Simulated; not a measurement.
The gold ion Au4+, 75 electrons, occupied as [Xe] 4f14 5d7.

All-electron calculation, Dirac Kohn-Sham, LDA (Slater exchange, VWN5 correlation), spin-unpolarised, spherical densities, finite nucleus; open shells fill j = l - 1/2 first; Fermi nuclear charge, rms radius 5.4371 fm. Program: a radial shooting solver on a logarithmic mesh with Libxc functionals.

Energy parts (eV):
part                       energy
total                  -517811.06
kinetic                 594320.01
electron-nucleus      -1300229.54
Hartree                 197704.94
exchange-correlation     -9606.47

Orbitals (lengths in bohr, moments of r in powers of bohr; <r^-3> diverges for s and p1/2):
orbital  occ.  eigenvalue (eV)      <r>  <r^-3>
1s1/2       2        -80597.83  0.01688       -
2s1/2       2        -14255.45  0.07051       -
2p1/2       2        -13681.22  0.05800       -
2p3/2       4        -11847.73  0.06655   20500
3s1/2       2        -3404.250   0.1835       -
3p1/2       2        -3144.343   0.1737       -
3p3/2       4        -2739.834   0.1894    4763
3d3/2       4        -2304.904   0.1649   832.4
3d5/2       6        -2217.878   0.1696   690.4
4s1/2       2        -779.2900   0.4072       -
4p1/2       2        -668.2595   0.4095       -
4p3/2       4        -570.9901   0.4438    1147
4d3/2       4        -388.4885   0.4520   179.8
4d5/2       6        -370.3665   0.4633   145.7
4f5/2       6        -135.9953   0.4944   30.34
4f7/2       8        -132.1727   0.5014   28.83
5s1/2       2        -160.2388   0.9213       -
5p1/2       2        -123.7120   0.9905       -
5p3/2       4        -106.5355    1.082   200.0
5d3/2       4         -56.2658    1.364   20.35
5d5/2       3         -54.2612    1.403   16.20
6s1/2       0         -44.8856    2.149       -
6p1/2       0         -35.7250    2.423       -
6p3/2       0         -32.9062    2.600   33.93

The highest occupied level is 5d5/2 at -54.261 eV. The electron density at the nucleus is 2.134e+06 e/bohr^3. The density falls to 0.001 e/bohr^3 at r = 3.10 bohr. For comparison, the ionisation energy in NIST's Atomic Spectra Database is 60 eV (theoretical). In exact Kohn-Sham theory the highest level is minus the ionisation energy, but local and semilocal functionals leave it too shallow, through self-interaction and a potential that decays too fast; potentials with the right tail come closer. Summed over all electrons, <r^2> = 33.69 bohr^2, which gives a Langevin (diamagnetic) susceptibility term of -26.7 x 10^-6 cm^3/mol.

Beside tabulated values, note that spin-unpolarised runs miss the spin-polarisation part of the exchange energy of open shells.

The calculation behind this took 0.18 s (wall time) on one thread (processor not recorded).
